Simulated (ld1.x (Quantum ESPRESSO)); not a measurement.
## Building the TM potential for Sm (Z = 62) (LDA (PZ), fully relativistic).

samarium (Sm), norm-conserving Troullier–Martins (Kleinman–Bylander form), made with ld1.x (Quantum ESPRESSO) 7.5 (LDA (PZ), fully relativistic). Core [Kr] 4d10, reference 4f6 5s2 5p6 5d0 6s2 6p0. Waves: 5s (bound): rc 2.20 bohr; 5p (bound): rc 2.20 bohr; 5d (bound, empty): rc 4.00 bohr; 4f (bound): rc 1.40 bohr. Local part: all-electron potential smoothed inside 3.45 bohr (lloc = -1). Core correction: a·sin(br)/r model core inside 1.25 bohr.

Open shells are filled in proportion to 2j + 1 (rel_dist='average').

Occupied shells without a wave of their own: 6s. They enter only through the test configuration that unscreens the potential, and ld1.x also counts them in the model core charge.

All-electron outer shells of the reference configuration (LDA (PZ), scalar-relativistic, ld1.x):

| shell | level (eV) | outermost node (bohr) | outermost maximum (bohr) |
| --- | --- | --- | --- |
| 4p | -246.92 | 0.30 | 0.56 |
| 4d | -128.67 | 0.28 | 0.59 |
| 5s | -43.39 | 0.69 | 1.27 |
| 5p | -23.32 | 0.74 | 1.43 |
| 6s | -3.73 | 1.70 | 3.62 |
| 4f | -2.66 | – | 0.61 |
| 5d | -1.84 | 0.84 | 2.19 |
| 6p | -1.26 | 2.06 | 4.94 |

Results:

```
Configuration tests : 1 of 7 tests not solved or not reliable
```

A Bessel basis up to 400 Ry misses an occupied level by 0.04 Ry, so cutoffs and ghosts were not judged. ld1.x takes every shell without a wave as core, so the model core holds the 6s electrons as well and exchange and correlation see them twice. This cancels in the reference configuration, but the file is broken for other ones, and its errors say nothing about a proper core correction.

Generation and tests took about 3 s on one core of a shared server CPU.
